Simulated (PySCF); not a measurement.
Ranking problems on computed properties.

Each SMILES stands for a single optimised conformer of the isolated species, non-relativistic unless stated; the electronic structure was computed with PySCF and density fitting.

The conformers computed, where there is a choice (atom-mapped SMILES and torsion angles):
- `[SiH3:1][Se:2][SiH2:3][O:4][GeH3:5]`: Si1–Se2–Si3–O4 50°, Se2–Si3–O4–Ge5 53°
- `[CH:1]#[C:2][SiH2:3][C:4]([CH3:5])([CH3:6])[CH3:7]`: C2–Si3–C4–C5 180°
- `[CH3:1]/[C:2]([F:3])=[CH:4]\[O:5][SiH3:6]`: C2–C4–O5–Si6 -155°
- `[CH3:1][O:2][C@@H:3]1[SiH2:4][C@H:5]1[F:6]`: C1–O2–C3–Si4 158°
- `[GeH3:1][GeH2:2][SiH2:3][CH:4]1[CH2:5][CH2:6]1`: Ge1–Ge2–Si3–C4 76°, Ge2–Si3–C4–C5 39°
- `[F:1][CH2:2]/[CH:3]=[CH:4]/[O:5][SiH3:6]`: F1–C2–C3–C4 113°, C3–C4–O5–Si6 0°
- `[Cl:1][GeH2:2][NH:3][GeH3:4]`: Cl1–Ge2–N3–Ge4 -71°
- `[CH3:1]/[C:2]([F:3])=[CH:4]/[O:5][SiH3:6]`: C2–C4–O5–Si6 -1°
- `[CH3:1][P:2]([CH2:3][PH2:4])[CH2:5][CH2:6][C:7]#[N:8]`: C1–P2–C3–P4 176°, C1–P2–C5–C6 81°, P2–C5–C6–C7 180°, H–P4–C3–P2 170°, H–P4–C3–P2 75°
- `[O:1]=[CH:2][SiH2:3][CH:4]=[O:5]`: O1–C2–Si3–C4 80°, C2–Si3–C4–O5 107°

The conformers of `F[Si@H]1CCCO1` and `c1csc([Si@H]2CC[SiH2]O2)c1` aren't listed.

**Question.** Rank by vertical ionisation energy, highest first (ΔSCF CAM-B3LYP/def2-SVPD at PBE0-D3(BJ)/def2-SVP geometries).
A. `[SiH3][Se][SiH2][O][GeH3]`
B. `F[Si@H]1CCCO1`
C. `C/C(F)=C\O[SiH3]`
D. `[GeH3][GeH2][SiH2]C1CC1`
E. `CO[C@@H]1[SiH2][C@H]1F`
F. `C#C[SiH2]C(C)(C)C`

**Answer.** B (10.63 eV), F (9.68 eV), D (9.50 eV), E (9.31 eV), A (9.00 eV), C (8.70 eV).

**Question.** By how much do the two ends of that ranking differ?

**Answer.** By 1.93 eV, between `F[Si@H]1CCCO1` and `C/C(F)=C\O[SiH3]`.

**Question.** Rank by dipole moment, lowest first (CAM-B3LYP/def2-SVPD at PBE0-D3(BJ)/def2-SVP geometries).
A. `C/C(F)=C\O[SiH3]`
B. `FC/C=C/O[SiH3]`
C. `[GeH3][GeH2][SiH2]C1CC1`
D. `[Cl][GeH2][NH][GeH3]`
E. `CO[C@@H]1[SiH2][C@H]1F`

**Answer.** E (0.76 D), C (1.11 D), A (1.55 D), B (2.04 D), D (2.20 D).

**Question.** Rank by HOMO–LUMO gap, highest first (CAM-B3LYP/def2-SVPD at PBE0-D3(BJ)/def2-SVP geometries).
A. `CO[C@@H]1[SiH2][C@H]1F`
B. `C/C(F)=C\O[SiH3]`
C. `c1csc([Si@H]2CC[SiH2]O2)c1`
D. `F[Si@H]1CCCO1`
E. `[Cl][GeH2][NH][GeH3]`

**Answer.** D (10.94 eV), E (9.62 eV), A (9.30 eV), B (8.70 eV), C (8.42 eV).

**Question.** Give the two extremes of that set in kcal/mol.

**Answer.** `c1csc([Si@H]2CC[SiH2]O2)c1`: 194 kcal/mol; `F[Si@H]1CCCO1`: 252 kcal/mol.

**Question.** Rank by electronic spatial extent ⟨r²⟩ about the centre of nuclear charge, highest first (CAM-B3LYP/def2-SVPD at PBE0-D3(BJ)/def2-SVP geometries).
A. `[SiH3]O/C=C(/F)C`
B. `[Cl][GeH2][NH][GeH3]`
C. `C#C[SiH2]C(C)(C)C`
D. `CO[C@@H]1[SiH2][C@H]1F`
E. `C/C(F)=C/O[SiH3]`
F. `[SiH3][Se][SiH2][O][GeH3]`
G. `[GeH3][GeH2][SiH2]C1CC1`

**Answer.** G (2012 bohr²), F (1934 bohr²), B (1314 bohr²), C (1100 bohr²), A (1019 bohr²), E (858 bohr²), D (797 bohr²).

**Question.** By how much do the two ends of that ranking differ?

**Answer.** By 1215 bohr², between `[GeH3][GeH2][SiH2]C1CC1` and `CO[C@@H]1[SiH2][C@H]1F`.

**Question.** Rank by smallest rotational constant, lowest first (PBE0-D3(BJ)/def2-SVP).
A. `CP(CP)CCC#N`
B. `CO[C@@H]1[SiH2][C@H]1F`
C. `C#C[SiH2]C(C)(C)C`
D. `O=C[SiH2]C=O`

**Answer.** A (0.535 GHz), C (1.258 GHz), B (1.506 GHz), D (1.894 GHz).

**Question.** Rank by static isotropic polarisability, highest first (CAM-B3LYP/def2-SVPD at PBE0-D3(BJ)/def2-SVP geometries).
A. `C1=CSC([Si@H]2CC[SiH2]O2)=C1`
B. `CO[C@@H]1[SiH2][C@H]1F`
C. `C#C[SiH2]C(C)(C)C`
D. `CC(C)(C)[O][Cu]<-[n]1ccccc1`
E. `[GeH3][GeH2][SiH2]C1CC1`
F. `[SiH3][Se][SiH2][O][GeH3]`
G. `C1O[Si@@H](F)CC1`

**Answer.** D (143.7 au), A (133.8 au), E (129.7 au), F (114.7 au), C (98.0 au), B (70.1 au), G (60.0 au).

**Question.** Give the two extremes of that set as polarisability volumes in Å³.

**Answer.** `F[Si@H]1CCCO1`: 8.90 Å³; `CC(C)(C)[O][Cu]<-[n]1ccccc1`: 21.30 Å³.

Wall time of the runs: PBE0-D3(BJ)/def2-SVP geometry optimisation (4 runs, 9 to 19 atoms), 12 s to 2.3 min each on one thread; TDDFT CAM-B3LYP/def2-SVPD (11 runs, 10 to 26 atoms), 47 s to 12 min each on 1 to 2 threads. They ran on various AMD EPYC and Arm Neoverse processors (where recorded). Each time covers all that its run computed. Some hosts were shared, so the times are rough.
